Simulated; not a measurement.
Reactions of `C[SiH](N)CN`.

Program: an electronic-structure code. Geometries: PBE0-D4/def2-TZVP. ΔE: electronic, gas phase. CCSD(T)/CBS is the MP2 limit (def2-TZVPP, def2-QZVPP) plus CCSD(T) − MP2 in def2-TZVPP, frozen cores. This one scheme is used for every species, atoms too. Functionals use def2-TZVPP. Open shells (•) are unrestricted, without spin–orbit coupling. Spin–orbit coupling would lower the free atoms: a little for C, Si. One conformer a species, not always the lowest.

```json
{"reaction": "`C[SiH](N)CN` + H₂O → `C[SiH](N)O` + CH₃NH₂", "HF/CBS(def2) (kcal/mol)": "-33.8", "B2PLYP (kcal/mol)": "-29.7", "CCSD/CBS(def2) (kcal/mol)": "-28.1", "PBE0-D4 (kcal/mol)": "-26.1", "CCSD(T)/CBS(def2) (kcal/mol)": "-27.4"}
{"reaction": "`C[SiH](N)CN` + HCl → `C[SiH](N)Cl` + CH₃NH₂", "HF/CBS(def2) (kcal/mol)": "-34.2", "B2PLYP (kcal/mol)": "-31.0", "CCSD/CBS(def2) (kcal/mol)": "-30.2", "PBE0-D4 (kcal/mol)": "-29.6", "CCSD(T)/CBS(def2) (kcal/mol)": "-29.8"}
{"reaction": "`C[SiH](N)CN` → CH₃NH₂ + `C[Si]N`", "HF/CBS(def2) (kcal/mol)": "32.9", "B2PLYP (kcal/mol)": "33.7", "CCSD/CBS(def2) (kcal/mol)": "36.2", "PBE0-D4 (kcal/mol)": "38.3", "CCSD(T)/CBS(def2) (kcal/mol)": "36.5"}
{"reaction": "`C[SiH](N)CN` → `NCN` + `C[SiH]`", "HF/CBS(def2) (kcal/mol)": "74.1", "B2PLYP (kcal/mol)": "77.4", "CCSD/CBS(def2) (kcal/mol)": "78.9", "PBE0-D4 (kcal/mol)": "80.7", "CCSD(T)/CBS(def2) (kcal/mol)": "79.7"}
{"reaction": "`C[SiH](N)CN` → 2 C• + 10 H• + 2 N• + Si•", "HF/CBS(def2) (kcal/mol)": "930.3", "B2PLYP (kcal/mol)": "1277.6", "CCSD/CBS(def2) (kcal/mol)": "1275.4", "PBE0-D4 (kcal/mol)": "1290.7", "CCSD(T)/CBS(def2) (kcal/mol)": "1291.5"}
{"reaction": "`C[SiH](N)CN` + `[AlH3]` → `C[SiH](N)[CH2][AlH2]` + NH₃", "HF/CBS(def2) (kcal/mol)": "-21.9", "B2PLYP (kcal/mol)": "-24.7", "CCSD/CBS(def2) (kcal/mol)": "-25.7", "PBE0-D4 (kcal/mol)": "-25.4", "CCSD(T)/CBS(def2) (kcal/mol)": "-26.2"}
{"reaction": "`C[SiH](N)CN` + H₂ → `C[SiH2]N` + CH₃NH₂", "HF/CBS(def2) (kcal/mol)": "-13.4", "B2PLYP (kcal/mol)": "-7.6", "CCSD/CBS(def2) (kcal/mol)": "-6.7", "PBE0-D4 (kcal/mol)": "-5.3", "CCSD(T)/CBS(def2) (kcal/mol)": "-5.4"}
{"reaction": "`C[SiH](N)CN` + NH₃ → `NC[SiH](N)N` + CH₄", "HF/CBS(def2) (kcal/mol)": "-16.5", "B2PLYP (kcal/mol)": "-15.1", "CCSD/CBS(def2) (kcal/mol)": "-14.5", "PBE0-D4 (kcal/mol)": "-13.5", "CCSD(T)/CBS(def2) (kcal/mol)": "-14.3"}
{"reaction": "`C[SiH](N)CN` + H₂S → `C[SiH](N)CS` + NH₃", "HF/CBS(def2) (kcal/mol)": "-6.9", "B2PLYP (kcal/mol)": "-9.1", "CCSD/CBS(def2) (kcal/mol)": "-9.5", "PBE0-D4 (kcal/mol)": "-9.9", "CCSD(T)/CBS(def2) (kcal/mol)": "-10.2"}
{"reaction": "`C[SiH](N)CN` → `[CH2]` (triplet) + `C[SiH](N)N`", "HF/CBS(def2) (kcal/mol)": "40.1", "B2PLYP (kcal/mol)": "74.6", "CCSD/CBS(def2) (kcal/mol)": "74.1", "PBE0-D4 (kcal/mol)": "78.3", "CCSD(T)/CBS(def2) (kcal/mol)": "77.0"}
```

Largest T1 diagnostic: 0.013, for `C[Si]N`.

Wall-clock times of runs on species here (2 to 15 atoms): PBE0-D4/def2-TZVPP single point (20 runs), 0.05 to 4.5 s each on 2 to 4 threads; CCSD(T)/def2-QZVPP single point (9 runs), 0.15 s to 3.9 min each on 2 threads; CCSD(T)/def2-TZVPP single point (20 runs), 0.1 s to 19 min each on 2 to 4 threads, plus one NVIDIA H100 GPU for one of the runs; PBE0-D4/def2-TZVP relaxation (20 runs), 0.15 to 83 s each on 2 to 4 threads, plus one NVIDIA H100 GPU for one of the runs; MP2/def2-QZVPP single point (11 runs), 4.9 to 49 s each on 2 to 4 threads; PBE0-D4/def2-TZVP vibrational analysis (18 runs), 0.15 s to 5 min each on 2 to 4 threads, plus one NVIDIA H100 GPU for one of the runs. They ran on various AMD EPYC, Arm Neoverse and Intel Xeon processors (where recorded). Some hosts and some GPUs were shared, so the times are rough. The program was a development build.
